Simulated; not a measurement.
Results of a calculation; reference values are marked as such.
Q: All-electron atom: Md XCV in [He] 2s2 2p3. Level of theory: scalar-relativistic Kohn-Sham, LB94 model potential, spin-polarised, spherical densities, finite nucleus; open shells are filled with parallel spins first (spin-orbit coupling, left out, can overturn this in heavy ions); Fermi nuclear charge, rms radius 5.89 fm (estimated from 0.836 A^(1/3) + 0.57 fm) (a radial shooting solver on a logarithmic mesh with Libxc functionals). Some entries of the table are withheld. Estimate them.

orbital,occ.,eigenvalue (eV),<1/r> (bohr^-1)
1s down,1,-159018.4,(1)
1s up,1,-158998.3,(2)
2s up,1,-39704.68,35.55
2s down,1,-39575.62,35.53
2p up,3,(3),28.03
2p down,0,(4),28.03

A: 
(1) 1s down <1/r> (bohr^-1): 147.2
(2) 1s up <1/r> (bohr^-1): 147.1
(3) 2p up eigenvalue (eV): -34075.50
(4) 2p down eigenvalue (eV): -33951.67

Run time: the run behind this needed 0.08 s on one thread (processor not recorded).
